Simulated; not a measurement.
HBrOPb (SMILES [OH][Pb][Br]), singlet, geometry from GFN2-xTB (such geometries of metal compounds can be far from the true shape) (core potentials on Pb).

Here is a job for the program.
Input:
```yaml
crystal:
  periodic: [false, false, false]
  atoms:
    - {symbol: Pb, position_ang: [-0.07569842, -0.40476613, 0.57410331]}
    - {symbol: Br, position_ang: [0.38160001, 1.43756120, -1.12380622]}
    - {symbol: O, position_ang: [-0.76075680, -1.80393439, -0.87792454]}
    - {symbol: H, position_ang: [-1.06267575, -2.69234469, -0.71985774]}
basis:
  gaussian:
    orbitals: def2-SV_P_.json
hamiltonian:
  xc: pbe0
```
The basis file holds def2-SV(P) in the JSON format of the Basis Set Exchange.

Problem. What does this run give for the total energy, number of basis functions?

Solution. 
```yaml
total_energy: -2842.1583 Eh
number_of_basis_functions: 74
```
